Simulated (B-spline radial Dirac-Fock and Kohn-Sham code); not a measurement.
## Scattering functions of Nd³²⁺

System: the Nd³²⁺ ion, configuration 1s2 2s2 2p6 3s2 3p6 3d10.

These are calculated numbers from a radial B-spline solver; the model is Dirac-Fock orbitals of the configuration average with a finite nucleus. f₀ is the Fourier transform of the spherical electron density, S the Waller-Hartree incoherent function, and s = sin θ/λ.

```tsv
s (Å⁻¹)	f₀	S
0	28.000	0.000
0.03	27.991	0.007
0.04	27.984	0.013
0.05	27.975	0.021
0.07	27.952	0.040
0.09	27.920	0.066
0.12	27.858	0.118
0.16	27.749	0.209
0.2	27.609	0.324
0.26	27.344	0.544
0.34	26.891	0.916
0.44	26.177	1.500
0.57	25.032	2.423
0.75	23.134	3.926
0.97	20.513	5.953
1.26	16.964	8.642
1.63	12.932	11.724
2.12	9.116	14.974
2.75	6.508	18.009
3.57	5.037	20.753
4.64	3.858	23.125
6.02	2.626	24.915
7.82	1.699	26.070
```

f₀ starts at the number of electrons, 28, and has fallen to half at s ≈ 1.53 Å⁻¹. The sum of ⟨r²⟩ over the electrons is 1.338 bohr².
